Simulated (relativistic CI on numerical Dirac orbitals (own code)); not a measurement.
## Line list: Electric-dipole lines, At8+

These numbers are calculated, not measured: Dirac-Coulomb-Breit CI, KLI orbitals optimised for each configuration, model QED, unscaled Slater integrals (own radial code, finite nucleus).

Configuration list (outside the closed core [Kr] 4d10 4f14): 5s²5p⁶5d⁹, 5s²5p⁶5d⁸6s, 5s²5p⁶5d⁸5f, 5s²5p⁵5d¹⁰, 5s²5p⁶5d⁸6p, 5s²5p⁶5d⁸5g, 5s²5p⁶5d⁷6s6p, 5s²5p⁶5d⁷5f6s, 5s²5p⁶5d⁸6d, 5s²5p⁶5d⁸7s, 5s5p⁶5d¹⁰, 5s²5p⁵5d⁹5f, 5s²5p⁶5d⁸7p, 5s²5p⁶5d⁸6f, 5s²5p⁶5d⁷6s², 5s²5p⁶5d⁶5f6s², 5s²5p⁶5d⁶6s²6p, 5s²5p⁶5d⁶5g6s², 5s²5p⁶5d⁶6s²6d. Double excitations out of closed p, d and f shells are left out; levels of such configurations are missing from the list, as are those of other unlisted configurations, and high levels can miss mixing partners.

| λ vac (nm) | Lower | Upper | A (s⁻¹) | gf | Branching (%) |
| --- | --- | --- | --- | --- | --- |
| 15.861 | 5s²5p⁶5d⁹ ²D3/2 [2] | 5s²5p⁶5d⁸5f ²P°1/2 [189] | 5.00e+11 | 3.77e+00 | 100.0 |
| 21.641 | 5s²5p⁶5d⁹ ²D3/2 [2] | 5s²5p⁶5d⁸6p ²F°5/2 [53] | 2.80e+10 | 1.18e+00 | 77.8 |
| 21.657 | 5s²5p⁶5d⁹ ²D5/2 [1] | 5s²5p⁶5d⁸6p ²P°3/2 [39] | 3.30e+10 | 9.27e-01 | 81.3 |
| 21.926 | 5s²5p⁶5d⁹ ²D5/2 [1] | 5s²5p⁶5d⁸6p ²D°5/2 [36] | 2.14e+10 | 9.23e-01 | 74.2 |
| 22.203 | 5s²5p⁶5d⁹ ²D5/2 [1] | 5s²5p⁶5d⁸6p ²D°5/2 [35] | 2.46e+10 | 1.09e+00 | 76.0 |
| 22.258 | 5s²5p⁶5d⁹ ²D5/2 [1] | 5s²5p⁶5d⁸6p ²F°7/2 [34] | 3.25e+10 | 1.93e+00 | 84.4 |
| 42.803 | 5s²5p⁶5d⁸6p ²F°5/2 [22] | 5s²5p⁶5d⁸6d ²G7/2 [159] | 1.98e+10 | 4.36e+00 | 74.3 |
| 43.019 | 5s²5p⁶5d⁸6p ⁴G°7/2 [23] | 5s²5p⁶5d⁸6d ⁴H9/2 [174] | 1.85e+10 | 5.13e+00 | 82.8 |
| 43.094 | 5s²5p⁶5d⁸6p ²G°9/2 [20] | 5s²5p⁶5d⁸6d ⁴G9/2 [144] | 1.35e+10 | 3.76e+00 | 49.9 |
| 43.228 | 5s²5p⁶5d⁸6p ²G°9/2 [20] | 5s²5p⁶5d⁷6s² ²H11/2 [143] | 1.74e+10 | 5.84e+00 | 87.5 |
| 43.350 | 5s²5p⁶5d⁸6p ⁴G°5/2 [27] | 5s²5p⁶5d⁸6d ²F7/2 [190] | 1.78e+10 | 4.01e+00 | 66.5 |
| 43.511 | 5s²5p⁶5d⁸6p ⁴D°7/2 [19] | 5s²5p⁶5d⁸6d ⁴D5/2 [135] | 2.17e+10 | 3.70e+00 | 83.8 |
| 43.708 | 5s²5p⁶5d⁸6p ²H°9/2 [30] | 5s²5p⁶5d⁸6d ²I11/2 [196] | 2.41e+10 | 8.29e+00 | 84.7 |
| 54.050 | 5s²5p⁶5d⁸6p ⁴G°11/2 [29] | 5s²5p⁶5d⁸6d ⁴H13/2 [147] | 1.89e+10 | 1.16e+01 | 95.4 |
| 54.187 | 5s²5p⁶5d⁸6p ⁴G°9/2 [42] | 5s²5p⁶5d⁸6d ⁴H11/2 [181] | 1.87e+10 | 9.88e+00 | 95.4 |
| 54.532 | 5s²5p⁶5d⁸6p ²F°7/2 [37] | 5s²5p⁶5d⁸6d ²G9/2 [166] | 1.53e+10 | 6.82e+00 | 78.1 |
| 54.574 | 5s²5p⁶5d⁸6p ⁴F°7/2 [44] | 5s²5p⁶5d⁸6d ⁴G9/2 [183] | 1.29e+10 | 5.77e+00 | 66.2 |
| 54.954 | 5s²5p⁶5d⁸6p ⁴F°9/2 [33] | 5s²5p⁶5d⁸6d ⁴G11/2 [152] | 1.22e+10 | 6.62e+00 | 63.0 |
| 55.214 | 5s²5p⁶5d⁸6s ²G9/2 [13] | 5s²5p⁶5d⁸6p ²G°9/2 [58] | 5.59e+09 | 2.56e+00 | 69.3 |
| 55.688 | 5s²5p⁶5d⁸6s ⁴F9/2 [3] | 5s²5p⁶5d⁸6p ⁴F°9/2 [33] | 4.72e+09 | 2.20e+00 | 64.0 |
| 56.515 | 5s²5p⁶5d⁸6s ²D5/2 [5] | 5s²5p⁶5d⁸6p ²F°7/2 [37] | 5.95e+09 | 2.28e+00 | 64.2 |
| 56.603 | 5s²5p⁶5d⁸6s ²G7/2 [14] | 5s²5p⁶5d⁸6p ²G°7/2 [56] | 6.14e+09 | 2.36e+00 | 53.9 |
| 57.382 | 5s²5p⁶5d⁸6s ⁴F7/2 [8] | 5s²5p⁶5d⁸6p ⁴F°7/2 [44] | 4.31e+09 | 1.70e+00 | 36.2 |
| 57.584 | 5s²5p⁶5d⁸6s ⁴F9/2 [3] | 5s²5p⁶5d⁸6p ⁴G°11/2 [29] | 7.51e+09 | 4.48e+00 | 100.0 |
| 57.621 | 5s²5p⁶5d⁸6s ⁴F7/2 [4] | 5s²5p⁶5d⁸6p ²D°5/2 [35] | 6.22e+09 | 1.86e+00 | 19.2 |
| 58.115 | 5s²5p⁶5d⁸6s ²F5/2 [17] | 5s²5p⁶5d⁸6p ²F°7/2 [61] | 6.81e+09 | 2.76e+00 | 91.2 |
| 58.227 | 5s²5p⁶5d⁸6s ²F5/2 [11] | 5s²5p⁶5d⁸6p ⁴D°7/2 [49] | 6.02e+09 | 2.45e+00 | 73.9 |
| 58.605 | 5s²5p⁶5d⁸6s ⁴F7/2 [8] | 5s²5p⁶5d⁸6p ⁴G°9/2 [42] | 6.69e+09 | 3.44e+00 | 91.7 |
| 58.825 | 5s²5p⁶5d⁸6s ⁴F7/2 [4] | 5s²5p⁶5d⁸6p ⁴F°9/2 [33] | 2.42e+09 | 1.25e+00 | 32.7 |
| 59.594 | 5s²5p⁶5d⁸6s ²G9/2 [13] | 5s²5p⁶5d⁸6p ²H°11/2 [51] | 6.80e+09 | 4.35e+00 | 99.7 |

Terms are leading LS components. Brackets give the number of a level in order of energy, since labels repeat. The list gives strong lines, with weight on those to low levels, without lines whose two gauges differ by over a factor of 2.5, among the lowest 200 of 2384 levels, so that lines to higher ones, which can be the strongest, are missing. Levels whose partners in the same complex of configurations lie outside the list can be far off, and so can their lines. Rates are taken at the computed energies, electric ones in the length gauge.

At this charge configurations can still be misplaced by up to about 7 % of their energy. Levels and lines within the n = 5 or 6 shells can be off by up to 10 % or somewhat more, and those that change n by about 2 %, since core polarisation is missing. Levels that differ in their count of f electrons can be misplaced by several ten thousand cm⁻¹, since the correlation energy of f electrons is missing or only estimated; rates across such gaps can be off by orders of magnitude.

LS names give the leading component of a level, which can be under half, so a name can repeat, a term be missing and a line seem to break the LS rules.

Timing: the calculation behind this took 2.8 s (wall time) on one thread of Intel Xeon Platinum 8375C (Ice Lake). The host was shared with other jobs.
